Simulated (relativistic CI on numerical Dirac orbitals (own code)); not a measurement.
Method of calculation: Dirac-Coulomb-Breit CI, orbitals from a KLI potential per configuration, model QED (radiative potential, 1s self-energy scaled to tabulated hydrogen-like ionisation energies), unscaled Slater integrals (own radial code, finite nucleus).

The strongest absorption lines from the ground level of an ion, among the configurations computed and to levels below about 237 eV (vacuum wavelength in Å, gf): 54.399 (0.16), 55.039 (0.11), 62.839 (1.9), 64.137 (1.2), 65.404 (0.92), 65.770 (0.4), 66.608 (0.37), 70.216 (0.11).

(1) Which ion is it?
A. Bh³³⁺
B. Md²⁷⁺
C. Rf³⁰⁺
D. Bh³⁵⁺

Answers

(1) A. Bh³³⁺ has 74 electrons and the ground level 5s2 5p6 5d6 3F_4; the strongest line goes to 5s2 5p6 5d5 5f 3G°_5. The pattern of lines fixes the number of electrons, and along that sequence the line energies rise steadily with the charge (about as its square where n changes within one kind of shell, about linearly where n is kept but much faster in heavy ions where fine structure, which grows about as Z⁴, sets the gap, and irregularly where shells cross), which fixes Z. Configurations outside the model, such as inner-shell arrays, can give stronger lines. At this charge energies of transitions that change n are usually good to better than 1 %, and those within a shell (Δn = 0) to a few per cent. Terms inside the open d or f shell come out 10 to 20 % too wide with unscaled integrals.

LS names give the leading component of a level, which can be under half, so a name can repeat, a term be missing and a line seem to break the LS rules.

Cost: the run behind this took 2.2 s of wall time on one thread (processor not recorded).
